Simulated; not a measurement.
Reactions of `BN(C)[SiH2]N`.

Isolated molecules relaxed with PBE0-D4/def2-TZVP; ΔE leaves out vibrations. CCSD(T)/CBS is the MP2 limit (def2-TZVPP, def2-QZVPP) plus CCSD(T) − MP2 in def2-TZVPP, frozen cores. This one scheme is used for every species. DFT in def2-TZVPP. Each species was taken in one conformer, which may not be the lowest. Close contacts that the SMILES don't draw, and that count in the energies: H···Al 2.00 Å in `N[SiH2][AlH][S][SiH3]`.

| reaction | CCSD/CBS(def2) (kJ/mol) | PBE0-D4 (kJ/mol) | HF/CBS(def2) (kJ/mol) |
| --- | --- | --- | --- |
| `BN(C)[SiH2]N` + `CBCC` → `BN(C)[SiH3]` + `CBC(C)N` | 135 | 132 | 137 |
| `BN(C)[SiH2]N` + `[AlH2][S][SiH3]` → `N[SiH2][AlH][S][SiH3]` + `BNC` | 55 | 29 | 84 |
| `BN(C)[SiH2]N` + H₂S → `N[SiH2]S` + `BNC` | -15 | -23 | -18 |
| `BN(C)[SiH2]N` + `NB(O)Cl` → `BOB(N)Cl` + `CN[SiH2]N` | 20 | 27 | 2 |
| `BN(C)[SiH2]N` + `OC[SiH2]Cl` → `BOC[SiH2]Cl` + `CN[SiH2]N` | -8 | -1 | -24 |
| `BN(C)[SiH2]N` + `N=C=N` → `BN=C=N` + `CN[SiH2]N` | 26 | 23 | 10 |
| `BN(C)[SiH2]N` + HCl → `BCl` + `CN[SiH2]N` | 45 | 47 | 30 |
| `BN(C)[SiH2]N` + `[SiH3]S` → `N[SiH2]S[SiH3]` + `BNC` | -24 | -33 | -20 |
| `BN(C)[SiH2]N` + `N[SiH](N)Cl` → `N[SiH2]N[SiH](N)Cl` + `BNC` | -27 | -30 | -27 |
| `BN(C)[SiH2]N` + `N=C(F)S` → `N=C(F)S[SiH2]N` + `BNC` | -19 | -26 | -16 |

Problem. Give the CCSD(T)/CBS values in the same order. (Best estimate.)

Solution. Computed: 134, 51, -15, 23, -5, 29, 48, -25, -27, -19 kJ/mol.

Largest T1 diagnostic: 0.017, for `N=C=N`.

Wall-clock times of runs on species here (2 to 15 atoms): PBE0-D4/def2-TZVPP single point (24 runs), 0.2 to 5.5 s each on 2 to 4 threads, plus one NVIDIA H100 GPU for one of the runs; PBE0-D4/def2-TZVP vibrational analysis (18 runs), 1.5 s to 6.3 min each on 2 to 4 threads. They ran on various AMD EPYC, Arm Neoverse and Intel Xeon processors (where recorded). Some hosts and some GPUs were shared, and the program was a development build.
